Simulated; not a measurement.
Start from `CC(Cl)BN` and change one atom or group to get `CBC(C)Cl`.

PBE0-D4/def2-TZVP geometries, multiplicity 1. Each molecule was computed in one conformer, which needn't be the lowest.

```
                                          property  `CC(Cl)BN`
    size of the dipole moment (PBE/def2-TZVPP) / D        2.95
                 LUMO energy (PBE/def2-TZVPP) / eV       -1.04
               HOMO energy (B3LYP/def2-TZVPP) / eV       -7.58
           HOMO–LUMO gap (ωB97M-V/def2-TZVPP) / eV       11.97
size of the dipole moment (ωB97M-V/def2-TZVPP) / D        3.00
               HOMO–LUMO gap (PBE/def2-TZVPP) / eV        5.40
```

(1) What does the change do to each property? (Best estimate.)

Results:

(1) Computed: 
```
                                          property  `CBC(C)Cl`  shift
    size of the dipole moment (PBE/def2-TZVPP) / D        1.66  -1.29
                 LUMO energy (PBE/def2-TZVPP) / eV       -1.48  -0.44
               HOMO energy (B3LYP/def2-TZVPP) / eV       -8.09  -0.51
           HOMO–LUMO gap (ωB97M-V/def2-TZVPP) / eV       11.99   0.02
size of the dipole moment (ωB97M-V/def2-TZVPP) / D        1.74  -1.26
               HOMO–LUMO gap (PBE/def2-TZVPP) / eV        5.49   0.09
```

With PBE0 the HOMO falls by 0.48 eV and the LUMO falls by 0.42 eV, so the gap widens by about 0.06 eV. PBE moves the HOMO by -0.53 eV and ωB97M-V by -0.45 eV. Dipoles are sizes alone; their direction can turn.

B3LYP here is the variant with VWN-RPA as its local correlation; programs differ in this.

Positive LUMOs are unbound, so they and the gaps depend on the basis.

Wall times of runs on species here (12 to 13 atoms): PBE0-D4/def2-TZVPP single point (2 runs), 2.9 to 5.5 s each; B97M-V/def2-TZVPP single point, 10 s; wB97M-V/def2-TZVPP single point (2 runs), 12 to 22 s each; PBE0-D4/def2-TZVP relaxation (2 runs), 22 to 46 s each; PBE0-D4/def2-TZVP vibrational analysis, 2.8 min. They ran on 4 threads of Arm Neoverse N1 or Arm Neoverse V1 (where recorded). Some hosts were shared with other jobs. The program was a development build.
